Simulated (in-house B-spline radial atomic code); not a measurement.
Atomic self-consistent-field run: an ion of nuclear charge 114.1 with 113 electrons. Computed with a B-spline radial code for spherical atoms: Dirac-Hartree-Fock, average of configuration, Fermi nucleus of rms radius 6.10357 fm.

Command:
```bash
python run_scf.py task.json out
```
Settings (nuclear radius in fm, mass in u):
```
Z                114.1
configuration    [Rn] 5f14 6d10 7s2 7p1
hamiltonian      dirac
method           hf
spin_polarised   False
nucleus          fermi
rms_radius       6.10357
atomic_mass      290.19187
speed_of_light   137.035999084
```

Output (hartree, bohr):
```
 radial grid: 80 intervals, B-splines of order 8, outer radius 60 bohr

 iter        energy (Eh)    residual
    1      -49827.997997    4.38e+00
    2      -49836.975562    3.69e-01
    3      -49837.619197    1.35e-01
    4      -49837.667268    5.64e-02
    5      -49837.673684    1.04e-02
    6      -49837.674268    1.18e-03
    7      -49837.674281    1.17e-04
    8      -49837.674282    3.72e-05
    9      -49837.674282    1.13e-05
   10      -49837.674282    1.75e-06
   11      -49837.674282    7.26e-08

 total energy                    -49837.67428
 kinetic                           72638.0086
 electron-nucleus                -139386.2344
 electron-electron                 16910.5516

 orbital      occ     eigenvalue          <r>       <r^2>       <1/r>     <1/r^2>       r_max    small
 1s1/2      2.000     -7442.7739   0.00946789   0.0001317     195.186      129206    0.005006  2.16e-01
 2s1/2      2.000     -1535.4463    0.0387876  0.00186167       52.65     26255.6     0.03335  5.36e-02
 2p1/2      2.000     -1496.4097    0.0299125  0.00118679     53.5881     10047.2     0.02144  5.44e-02
 2p3/2      4.000     -1052.4198    0.0436661  0.00233254     29.3922     1200.03     0.03382  4.04e-02
 3s1/2      2.000      -417.6453     0.103165   0.0123724      18.308     6427.81     0.09642  1.88e-02
 3p1/2      2.000      -398.4603     0.095188   0.0107611     18.4269     2618.14     0.08748  1.90e-02
 3p3/2      4.000      -290.0563      0.11962   0.0167119      12.024     321.602      0.1113  1.49e-02
 3d3/2      4.000      -260.0604     0.101969   0.0122299     11.8991     181.034     0.08408  1.47e-02
 3d5/2      6.000      -242.0968     0.108535   0.0137279      10.986     148.525     0.08986  1.39e-02
 4s1/2      2.000      -122.8262     0.221577   0.0556735     7.73652     1871.16      0.2139  7.35e-03
 4p1/2      2.000      -113.3236     0.216913   0.0538405     7.68229     761.246      0.2081  7.29e-03
 4p3/2      4.000       -81.9812     0.260463   0.0772137     5.55358     97.5577       0.251  5.78e-03
 4d3/2      4.000       -67.1829     0.251799   0.0731004     5.37743     53.6767      0.2372  5.52e-03
 4d5/2      6.000       -62.2045     0.263336   0.0797215     5.04966     44.2594      0.2482  5.20e-03
 5s1/2      2.000       -33.5901      0.43962    0.216324     3.53933     554.839      0.4264  2.75e-03
 5p1/2      2.000       -29.2279     0.446156    0.223806     3.44162     219.231      0.4297  2.65e-03
 5p3/2      4.000       -20.2137     0.529657    0.314808     2.63798     28.5844      0.5088  2.05e-03
 4f5/2      6.000       -42.8369     0.242518   0.0677629     4.82899     27.9012      0.2025  4.82e-03
 4f7/2      8.000       -41.3811      0.24786   0.0706278     4.70787     26.3471      0.2071  4.69e-03
 5d3/2      4.000       -13.7744       0.5583    0.353014     2.43526     14.7097      0.5245  1.80e-03
 5d5/2      6.000       -12.4858      0.58297    0.384529     2.30203     12.1193      0.5468  1.68e-03
 6s1/2      2.000        -7.0753     0.893169    0.890172     1.59205     141.897       0.842  8.49e-04
 6p1/2      2.000        -5.3949      0.94863     1.00857     1.48374      51.681      0.8805  7.56e-04
 6p3/2      4.000        -3.3457      1.17217      1.5405     1.12507     6.07679       1.067  4.99e-04
 5f5/2      6.000        -4.6985     0.665048    0.511891      1.9456     6.26153      0.5828  1.25e-03
 5f7/2      8.000        -4.4157     0.680288    0.535653     1.89573     5.87475      0.5948  1.20e-03
 6d3/2      4.000        -1.2767       1.4605     2.43864    0.891767     2.37162       1.246  3.22e-04
 6d5/2      6.000        -1.1126      1.56421     2.80126     0.82451     1.84345       1.321  2.77e-04
 7s1/2      2.000        -1.0151      2.14125     5.15843    0.612836     22.7748        1.89  1.58e-04
 7p1/2      0.333        -0.6514      2.56959     7.48291    0.501968      6.0598       2.195  1.04e-04
 7p3/2      0.667        -0.4497      3.39808     13.0493    0.366605    0.627836       2.906  5.49e-05
```


For the Dirac Hamiltonian the kinetic term is c α·p + (β - 1)c².

The calculation behind this took 1.9 s (wall time) on one thread (processor not recorded).
